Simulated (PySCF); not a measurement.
PySCF calculation with structure optimised with GFN2-xTB and PBE0/pcSseg-1 with gauge-including orbitals; one computed conformer, one averaged value for each set of equivalent atoms, relativity neglected, no solvent model.

Scale: TMS for ¹H (σref 31.72), ¹³C (σref 186.93) (reference shieldings calculated alike). Shifts are as computed. Against solution values, carbons near 30 ppm lie about +3 ppm off and those near 130 ppm about +5 ppm. Of 1309 compounds with measured shifts, 239 miss one by over three times the rms of a fit or turn the order of signals round; such compounds aren't used in these exercises. OH and NH positions are gas-phase values without hydrogen bonding to other molecules.

(1) Order these molecules by the shift of their most deshielded carbon-bound hydrogen, lowest δ first.
A. CC1=C[SiH2]N[Si@H]1C#N
B. CC(C)O[Si@H](C)F
C. C[SiH2]C([SiH3])(C#N)C#N
D. CC(=O)[SiH2]N([SiH3])[SiH3]

(2) Order these molecules by the shift of their most shielded carbon, lowest δ first.
A. C[SiH2]C([SiH3])(C#N)C#N
B. CC(C)O[Si@H](C)F
C. CC(=O)[SiH2]N([SiH3])[SiH3]
D. CO[SiH2]C(C)(C)F
E. c1ncn2c1C[SiH2][SiH2]2

(3) How many ¹³C and ¹H signals does each give (equivalence by symmetry and fast rotation, but not about amide C–N or C=N bonds)? `CC(=O)[SiH2]N([SiH3])[SiH3]`, `CC1=C[SiH2]N[Si@H]1C#N`, `CC(C)O[Si@H](C)F`, `CO[SiH2]C(C)(C)F`, `C[SiH2]C([SiH3])(C#N)C#N`, `c1ncn2c1C[SiH2][SiH2]2`

Results:

(1) C (0.51 ppm, hydrogen on a methyl carbon bonded to Si), D (2.54 ppm, hydrogen on a methyl carbon α to a carbonyl), B (4.25 ppm, hydrogen on an sp3 CH bonded to O), A (7.02 ppm, hydrogen on an alkene CH).

(2) A (-7.2 ppm, methyl carbon bonded to Si), B (-0.4 ppm, methyl carbon bonded to Si), E (3.8 ppm, sp3 CH2 bonded to Si, on an aromatic ring), D (26.0 ppm, methyl carbon), C (38.0 ppm, methyl carbon α to a carbonyl).

(3) CC(=O)[SiH2]N([SiH3])[SiH3]: 2 C, 3 H; CC1=C[SiH2]N[Si@H]1C#N: 4 C, 6 H; CC(C)O[Si@H](C)F: 4 C, 5 H; CO[SiH2]C(C)(C)F: 3 C, 3 H; C[SiH2]C([SiH3])(C#N)C#N: 3 C, 3 H; c1ncn2c1C[SiH2][SiH2]2: 4 C, 5 H.

Cost: 6 timed runs behind this (PBE0/pcSseg-1 NMR shielding; inputs of 16 to 18 atoms) took 27 to 60 s of wall time each (median 42 s), on one thread of various Arm Neoverse and Intel Xeon processors. The hosts were shared with other jobs, which can slow a run.
